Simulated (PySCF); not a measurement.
Geometry (Å), X unknown:
| atom | x | y | z |
| --- | --- | --- | --- |
| X1 | 0.28 | 0.49 | -1.84 |
| N2 | 0.17 | 0.32 | 0.43 |
| C3 | 0.91 | -0.89 | 0.81 |
| C4 | -1.25 | 0.28 | 0.80 |
| H5 | 0.61 | 1.14 | 0.85 |
| H6 | 1.96 | -0.78 | 0.51 |
| H7 | 0.48 | -1.75 | 0.27 |
| H8 | 0.85 | -1.08 | 1.90 |
| H9 | -1.38 | 0.14 | 1.89 |
| H10 | -1.73 | 1.22 | 0.49 |
| H11 | -1.73 | -0.55 | 0.26 |
| F12 | 2.22 | 0.47 | -2.10 |
| F13 | -0.73 | 2.15 | -2.12 |
| F14 | -0.69 | -1.20 | -2.10 |

Total charge 0, multiplicity 1, PBE0-D3(BJ)/def2-SVP geometry.

GIAO shieldings of the other atoms, PBE0, x2c-TZVPall-2c with free s on X and pcSseg-1 elsewhere, two-component X2C with screened spin–orbit coupling, gas phase (PySCF).

| atoms | spin-free (ppm) | with spin–orbit (ppm) |
| --- | --- | --- |
| F12/F13/F14 | 410.3 | 411.5 |
| N2 | 221.1 | 219.4 |
| C3/C4 | 146.1 | 146.8 |
| H5 | 29.90 | 29.94 |
| H6/H7/H8/H9/H10/H11 | 28.53 | 28.55 |

The difference holds spin–orbit coupling and the nuclei's own spin-dependent field terms, which count from fluorine on.

Question: What is X, and roughly what is its own shielding with spin–orbit coupling?

Answer: X is indium (In); σ = 4303 ppm at X1. The compound is `C[NH](C)->[In]([F])([F])[F]`, C2H7F3InN.

Of two timed runs behind this (inputs of 14 atoms), the shorter took 72 s of wall time and the longer 3.5 min, on one thread of Arm Neoverse V2. The hosts were shared with other jobs.
